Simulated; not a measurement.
One start relaxed at several levels (unnamed code in def2-TZVP with def2 ECPs; no orbitals frozen; PBE unrestricted, r2SCAN unrestricted, B3LYP (VWN5) unrestricted, PBE0 unrestricted, CCSD(T) unrestricted): RuH4, multiplicity 1.

```xyz
5

Ru     0.0465     0.0042     0.0724
H     -0.0314     0.0022     1.7347
H      1.6478    -0.0071    -0.5796
H     -0.8289     1.4535    -0.6328
H     -0.8340    -1.4528    -0.5947
```
Charge 0, spin multiplicity 1.

CCSD(T) started from a stationary point reached with PBE0/def2-TZVP with def2 ECPs. Bonds are judged by distance (1.2 times the sum of covalent radii, 1.32 for bridging hydrogen, 1.5 where pieces are held stiffly; atoms across a flat four-ring of two O, N, S or halogen bridges, and doubly bridged s-block atoms, are not joined).

```tsv
level	first stationary point	lowering from it (kcal/mol)	final structure	point group	Ru–H bonds (Å)	lowest mode (cm⁻¹)	rough cost (core-s, shared machine)
PBE	minimum	0.0	same bonds, tetrahedral	Td	1.567	764	20
r2SCAN	minimum	0.0	same bonds, tetrahedral	Td	1.556	801	40
B3LYP (VWN5)	minimum	0.0	same bonds, tetrahedral	Td	1.565	774	30
PBE0	minimum	0.0	same bonds, tetrahedral	Td	1.555	782	30
CCSD(T)	minimum	0.0	same bonds, tetrahedral	Td	1.557	782	800 (from a pre-relaxed start)
```

No other multiplicity that converged ends lower. Spin–orbit coupling is left out, which matters for heavy atoms.
PBE, r2SCAN, B3LYP (VWN5), PBE0: At the end point <S²> = 0.00.
CCSD(T): At the end point <S²> of the reference = 0.00.
CCSD(T): Frozen orbitals beyond the core potentials: 0.
